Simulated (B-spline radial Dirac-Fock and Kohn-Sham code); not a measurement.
Form factor and incoherent scattering function of Os³⁵⁺

System: the Os³⁵⁺ ion in the configuration [Kr] 4d5.

Model: configuration-average Dirac-Fock orbitals. Program: a radial atomic solver. f₀ is the Fourier transform of the spherical electron density, S the Waller-Hartree incoherent function, and s = sin θ/λ. The electron scattering factor follows from the Mott-Bethe formula f_e = 0.023934 Å⁻¹·(Z − f₀)/s².

| s (Å⁻¹) | f₀ | S | f_e (Å) |
| --- | --- | --- | --- |
| 0 | 41.000 | 0.000 | – |
| 0.04 | 40.962 | 0.033 | 524.123 |
| 0.05 | 40.941 | 0.052 | 335.643 |
| 0.07 | 40.884 | 0.101 | 171.523 |
| 0.08 | 40.849 | 0.132 | 131.455 |
| 0.1 | 40.764 | 0.206 | 84.334 |
| 0.12 | 40.661 | 0.295 | 58.737 |
| 0.14 | 40.540 | 0.400 | 43.301 |
| 0.17 | 40.324 | 0.586 | 29.545 |
| 0.21 | 39.977 | 0.884 | 19.551 |
| 0.25 | 39.563 | 1.235 | 13.954 |
| 0.3 | 38.958 | 1.742 | 9.851 |
| 0.37 | 37.963 | 2.560 | 6.650 |
| 0.45 | 36.646 | 3.615 | 4.651 |
| 0.54 | 34.987 | 4.902 | 3.366 |
| 0.66 | 32.590 | 6.693 | 2.385 |
| 0.79 | 29.909 | 8.626 | 1.768 |
| 0.96 | 26.525 | 11.030 | 1.285 |
| 1.17 | 22.856 | 13.737 | 0.929 |
| 1.41 | 19.553 | 16.478 | 0.680 |
| 1.71 | 16.594 | 19.401 | 0.486 |
| 2.08 | 14.004 | 22.293 | 0.343 |
| 2.51 | 11.564 | 24.928 | 0.245 |

f₀ starts at the number of electrons, 41, and has fallen to half at s ≈ 1.34 Å⁻¹. The sum of ⟨r²⟩ over the electrons is 3.218 bohr². For an ion f_e diverges as s goes to zero, because of the net charge.

Values without a named source are computed, but for edge energies of neutral atoms, which are taken from tables.
